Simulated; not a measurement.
Input:

```yaml
crystal:
  periodic: [false, false, false]
  atoms:
    - { symbol: Ge, position_ang: [0.145855, 0.0, -0.079013] }
    - { symbol: H, position_ang: [0.153576, 0.0, 1.474286] }
    - { symbol: F, position_ang: [1.84592, 0.0, -0.549793] }
    - { symbol: H, position_ang: [-0.431998, 1.304315, -0.666961] }
    - { symbol: H, position_ang: [-0.431998, -1.304315, -0.66696] }
    - { symbol: F, position_ang: [-2.383602, 0.0, 1.29464] }
    - { symbol: H, position_ang: [-1.661453, 0.0, 1.883701] }
basis:
  gaussian: { orbitals: def2-SVP }
hamiltonian:
  xc: pbe
relax:
  f_tol: 0.03
  max_steps: 50
```

Run as:

```bash
$ dft run input.yaml --threads 1 --pin off --max-ram 2048MiB --backend cpu --events-out ev --progress --plain --runs-dir out
```

Hardware: 1 thread of Arm Neoverse V1, on a shared host.

Roughly how long does this run take, and how much memory?

20 s, with a peak of 0.14 GiB, for 11 ionic steps.
